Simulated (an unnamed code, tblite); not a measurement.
Forces on Ti(NEt2)(OMe)3 (C₇H₁₉NO₃Ti) at its r2SCAN-D4/def2-SVP geometry. Charge 0, multiplicity 1.

The xTB rows come from tblite.

GFN1-xTB (tblite), largest force 1.67 eV/Å:

```xyz
31
positions Å, forces eV/Å
Ti    0.016    0.547    0.604    0.077    0.363    0.212
N    -0.244   -0.834   -0.671    0.165    1.292    1.044
C    -1.417   -1.672   -0.444    0.069   -0.747    0.129
C    -2.615   -1.305   -1.317   -0.296    0.212   -0.359
C     0.524   -1.188   -1.849   -0.180   -0.762   -0.693
C     1.786   -0.356   -2.018    0.305    0.213    0.150
H    -1.715   -1.589    0.616    0.060    0.069   -0.148
H    -1.140   -2.735   -0.602   -0.089    0.249   -0.093
H    -2.928   -0.271   -1.101    0.101   -0.266   -0.068
H    -2.377   -1.376   -2.390   -0.003    0.019    0.356
H    -3.468   -1.974   -1.117    0.355    0.203    0.026
H     0.799   -2.263   -1.789    0.010    0.254    0.058
H    -0.096   -1.093   -2.766    0.087    0.100    0.256
H     1.542    0.705   -2.173    0.002   -0.293   -0.041
H     2.427   -0.429   -1.123   -0.202   -0.030   -0.210
H     2.367   -0.712   -2.883   -0.236    0.101    0.264
O     1.088   -0.110    1.899   -0.663    0.153   -0.940
C     1.710   -1.276    2.334    0.048   -0.047    0.089
H     2.795   -1.109    2.479   -0.136    0.021   -0.045
H     1.587   -2.101    1.606    0.023    0.096    0.098
H     1.293   -1.609    3.303    0.016    0.069   -0.127
O    -1.608    0.965    1.266    1.128   -0.146   -0.456
C    -2.436    1.912    1.857   -0.120    0.079    0.073
H    -2.365    1.873    2.960    0.014   -0.023   -0.135
H    -3.491    1.723    1.582    0.128   -0.002    0.012
H    -2.182    2.940    1.534   -0.018   -0.140    0.025
O     0.877    1.972   -0.072   -0.491   -0.997    0.540
C     2.066    2.688    0.047    0.013    0.027   -0.030
H     2.662    2.336    0.911   -0.065    0.058   -0.105
H     1.860    3.765    0.182   -0.011   -0.140   -0.007
H     2.682    2.574   -0.865   -0.090    0.017    0.126
```

GFN2-xTB (tblite), largest force 0.87 eV/Å:

```
Ti 0.290 0.239 0.182
N 0.047 0.611 0.622
C 0.436 -0.218 0.129
C -0.513 0.094 -0.378
C -0.376 -0.359 -0.120
C 0.448 0.224 0.049
H 0.059 0.147 -0.061
H -0.078 0.068 -0.192
H 0.171 -0.269 -0.033
H -0.025 0.000 0.409
H 0.355 0.234 -0.039
H 0.078 0.069 0.036
H 0.079 0.106 0.062
H -0.086 -0.278 0.012
H -0.255 -0.048 -0.142
H -0.244 0.094 0.255
O -0.349 0.075 -0.437
C -0.070 -0.035 -0.075
H -0.124 0.069 -0.042
H -0.030 0.098 0.007
H -0.016 0.091 -0.087
O 0.535 -0.060 -0.240
C 0.160 -0.015 -0.049
H 0.039 -0.047 -0.126
H 0.141 -0.033 -0.004
H 0.026 -0.124 -0.009
O -0.364 -0.454 0.196
C -0.086 -0.157 0.065
H -0.107 0.004 -0.075
H -0.044 -0.131 -0.012
H -0.097 0.004 0.096
```

PBE0-D4/def2-TZVP (unnamed code), largest force 0.34 eV/Å:

```
Ti 0.028 -0.105 -0.075
N -0.002 0.032 -0.038
C 0.024 -0.152 0.073
C -0.082 0.057 -0.077
C -0.104 -0.184 -0.140
C 0.090 0.074 0.039
H 0.074 -0.034 -0.306
H -0.073 0.312 0.036
H 0.076 -0.289 -0.069
H -0.051 0.014 0.301
H 0.237 0.170 -0.041
H -0.071 0.311 0.014
H 0.173 0.003 0.286
H 0.071 -0.299 0.021
H -0.165 0.009 -0.262
H -0.175 0.086 0.234
O 0.028 -0.111 0.047
C 0.127 -0.256 0.066
H -0.314 -0.002 -0.060
H 0.023 0.268 0.205
H 0.081 0.132 -0.284
O -0.041 0.119 0.063
C -0.172 0.206 0.120
H 0.019 -0.021 -0.324
H 0.317 0.019 0.050
H -0.044 -0.317 0.074
O 0.074 0.063 0.052
C 0.232 0.113 0.035
H -0.188 0.097 -0.255
H 0.012 -0.321 -0.035
H -0.201 0.005 0.249
```

Wall time with 31 atoms in the input: PBE0-D4/def2-TZVP single point in the unnamed code, 57 s on 4 threads, on Arm Neoverse V1. Time covers all that its run computed. The hosts were shared, and the unnamed code was a development build.
